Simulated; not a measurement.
All-electron atom: Cr V in [Ar] 3d2.

All-electron calculation, scalar-relativistic Kohn-Sham, MS2 meta-GGA, spin-unpolarised, spherical densities, finite nucleus; meta-GGA in the generalised Kohn-Sham scheme; Fermi nuclear charge, rms radius 3.6452 fm. Program: a radial shooting solver on a logarithmic mesh with Libxc functionals.

Energy parts (eV):
part                      energy
total                 -28488.793
kinetic                28781.759
electron-nucleus      -66759.155
Hartree                10768.681
exchange-correlation   -1280.078

Orbitals (lengths in bohr, moments of r in powers of bohr; <r^-3> diverges for s and p1/2):
| orbital | occ. | eigenvalue (eV) | <r^-3> |
|---|---|---|---|
| 1s | 2 | -5956.373 | - |
| 2s | 2 | -737.0620 | - |
| 2p | 6 | -626.3335 | 360.9 |
| 3s | 2 | -135.4471 | - |
| 3p | 6 | -104.5001 | 46.20 |
| 3d | 2 | -57.2668 | 4.433 |

The highest occupied level is 3d at -57.267 eV. The density falls to 0.001 e/bohr^3 at r = 2.54 bohr. For comparison, the ionisation energy in NIST's Atomic Spectra Database is 69.46 eV (semi-empirical). In exact Kohn-Sham theory the highest level is minus the ionisation energy, but local and semilocal functionals leave it too shallow, through self-interaction and a potential that decays too fast; potentials with the right tail come closer. Summed over all electrons, <r^2> = 10.91 bohr^2, which gives a Langevin (diamagnetic) susceptibility term of -8.64 x 10^-6 cm^3/mol.

Beside tabulated values, note that spin-unpolarised runs miss the spin-polarisation part of the exchange energy of open shells.

Cost: the run behind this needed 0.08 s of wall time on one thread (processor not recorded).
